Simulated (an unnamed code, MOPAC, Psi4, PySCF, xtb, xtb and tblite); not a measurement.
Conformational energy of SMILES C(C(=O)O)(=O)O (C2H2O4). Scanned: dihedral O3–C2–O1–H7; all other coordinates were relaxed at B3LYP-D3(BJ)/def2-SVP. Points at φ and −φ are mirror images.

Geometry of the scan point at -150° (Å):
```
8

O     -1.0279     0.9734    -1.0912
C     -0.7943     0.1936    -0.0303
O     -1.6316    -0.2183     0.7163
C      0.6900    -0.2284     0.0290
O      1.0326    -0.7755     1.1849
O      1.4190    -0.0842    -0.9248
H     -0.3445     0.7792    -1.7594
H      1.9690    -1.0356     1.1254
```

Methods: GFN2-xTB, on its own relaxed geometries (the stored frames are those of B3LYP-D3(BJ)/def2-SVP) (xtb and tblite); B3LYP/def2-TZVP // B3LYP-D3(BJ)/def2-SVP (Psi4); B3LYP-D3(BJ)/def2-TZVP // B3LYP-D3(BJ)/def2-SVP (Psi4); PBE/def2-TZVP // B3LYP-D3(BJ)/def2-SVP (Psi4); PBE-D3(BJ)/def2-TZVP // B3LYP-D3(BJ)/def2-SVP (Psi4); r2SCAN/def2-TZVP // B3LYP-D3(BJ)/def2-SVP (Psi4); RHF/cc-pVTZ // B3LYP-D3(BJ)/def2-SVP (unnamed code); MP2/cc-pVTZ = MP2 on RHF/cc-pVTZ, frozen core // B3LYP-D3(BJ)/def2-SVP (unnamed code); CCSD/cc-pVTZ = CCSD on RHF/cc-pVTZ, frozen core // B3LYP-D3(BJ)/def2-SVP (unnamed code); CCSD(T)/cc-pVTZ = CCSD(T) on RHF/cc-pVTZ, frozen core // B3LYP-D3(BJ)/def2-SVP (unnamed code); PM7, restricted, heats of formation // B3LYP-D3(BJ)/def2-SVP (MOPAC); PM3, restricted, heats of formation // B3LYP-D3(BJ)/def2-SVP (MOPAC); GFN1-xTB // B3LYP-D3(BJ)/def2-SVP (xtb); RKS-B3LYP/6-31G* = restricted B3LYP/6-31G*, spherical d // B3LYP-D3(BJ)/def2-SVP run with PySCF; RKS-B3LYP/LANL2DZ = restricted B3LYP/LANL2DZ // B3LYP-D3(BJ)/def2-SVP run with PySCF; RKS-LDA (SVWN5)/6-31G* = PySCF 2.14.0 with restricted LDA (SVWN5)/6-31G*, spherical d // B3LYP-D3(BJ)/def2-SVP; RHF/STO-3G = PySCF with restricted Hartree-Fock/STO-3G // B3LYP-D3(BJ)/def2-SVP.

Least-squares fit of E(φ) = a0 + Σ (a_n cos nφ + b_n sin nφ), n = 1 to 4, to the 12 scan points, in kJ/mol above the lowest point of each profile (levels whose profile four harmonics don't fit are not listed):

```json
[
 {"method": "GFN2-xTB", "a0": "25.74", "a1": "-1.29", "b1": "0.00", "a2": "-25.75", "b2": "0.00", "a3": "0.16", "b3": "0.00", "a4": "1.33", "b4": "0.00", "rms of fit": "0.14"},
 {"method": "B3LYP/def2-TZVP", "a0": "27.77", "a1": "3.61", "b1": "0.00", "a2": "-25.06", "b2": "0.00", "a3": "-0.40", "b3": "0.00", "a4": "0.47", "b4": "0.00", "rms of fit": "0.03"},
 {"method": "B3LYP-D3(BJ)/def2-TZVP", "a0": "28.16", "a1": "4.00", "b1": "0.00", "a2": "-25.11", "b2": "0.00", "a3": "-0.44", "b3": "0.00", "a4": "0.48", "b4": "0.00", "rms of fit": "0.02"},
 {"method": "PBE/def2-TZVP", "a0": "30.54", "a1": "4.57", "b1": "0.00", "a2": "-26.99", "b2": "0.00", "a3": "-0.26", "b3": "0.00", "a4": "0.76", "b4": "0.00", "rms of fit": "0.05"},
 {"method": "PBE-D3(BJ)/def2-TZVP", "a0": "30.77", "a1": "4.79", "b1": "0.00", "a2": "-27.02", "b2": "0.00", "a3": "-0.28", "b3": "0.00", "a4": "0.77", "b4": "0.00", "rms of fit": "0.05"},
 {"method": "r2SCAN/def2-TZVP", "a0": "30.75", "a1": "4.48", "b1": "0.00", "a2": "-27.34", "b2": "0.00", "a3": "-0.39", "b3": "0.00", "a4": "0.69", "b4": "0.00", "rms of fit": "0.04"},
 {"method": "RHF/cc-pVTZ", "a0": "23.34", "a1": "2.60", "b1": "0.00", "a2": "-21.71", "b2": "0.00", "a3": "-1.00", "b3": "0.00", "a4": "-0.08", "b4": "0.00", "rms of fit": "0.06"},
 {"method": "MP2/cc-pVTZ", "a0": "29.14", "a1": "3.63", "b1": "0.00", "a2": "-26.27", "b2": "0.00", "a3": "-0.28", "b3": "0.00", "a4": "0.44", "b4": "0.00", "rms of fit": "0.03"},
 {"method": "CCSD/cc-pVTZ", "a0": "26.80", "a1": "3.48", "b1": "0.00", "a2": "-24.14", "b2": "0.00", "a3": "-0.48", "b3": "0.00", "a4": "0.29", "b4": "0.00", "rms of fit": "0.02"},
 {"method": "CCSD(T)/cc-pVTZ", "a0": "27.99", "a1": "3.78", "b1": "0.00", "a2": "-25.00", "b2": "0.00", "a3": "-0.34", "b3": "0.00", "a4": "0.41", "b4": "0.00", "rms of fit": "0.03"},
 {"method": "PM7", "a0": "15.38", "a1": "-4.66", "b1": "0.00", "a2": "-10.26", "b2": "0.00", "a3": "-0.91", "b3": "0.00", "a4": "0.36", "b4": "0.00", "rms of fit": "0.06"},
 {"method": "PM3", "a0": "15.05", "a1": "-4.88", "b1": "0.00", "a2": "-9.17", "b2": "0.00", "a3": "-1.29", "b3": "0.00", "a4": "-0.02", "b4": "0.00", "rms of fit": "0.45"},
 {"method": "GFN1-xTB", "a0": "23.34", "a1": "-1.15", "b1": "0.00", "a2": "-22.82", "b2": "0.00", "a3": "0.19", "b3": "0.00", "a4": "0.57", "b4": "0.00", "rms of fit": "0.08"},
 {"method": "RKS-B3LYP/6-31G*", "a0": "29.83", "a1": "3.14", "b1": "0.00", "a2": "-27.67", "b2": "0.00", "a3": "-0.26", "b3": "0.00", "a4": "0.65", "b4": "0.00", "rms of fit": "0.08"},
 {"method": "RKS-B3LYP/LANL2DZ", "a0": "22.55", "a1": "0.91", "b1": "0.00", "a2": "-22.03", "b2": "0.00", "a3": "0.06", "b3": "0.00", "a4": "0.30", "b4": "0.00", "rms of fit": "0.09"},
 {"method": "RKS-LDA (SVWN5)/6-31G*", "a0": "36.93", "a1": "5.93", "b1": "0.00", "a2": "-31.85", "b2": "0.00", "a3": "0.24", "b3": "0.00", "a4": "0.98", "b4": "0.00", "rms of fit": "0.15"},
 {"method": "RHF/STO-3G", "a0": "22.18", "a1": "-3.73", "b1": "0.00", "a2": "-19.04", "b2": "0.00", "a3": "0.62", "b3": "0.00", "a4": "0.17", "b4": "0.00", "rms of fit": "0.11"}
]
```
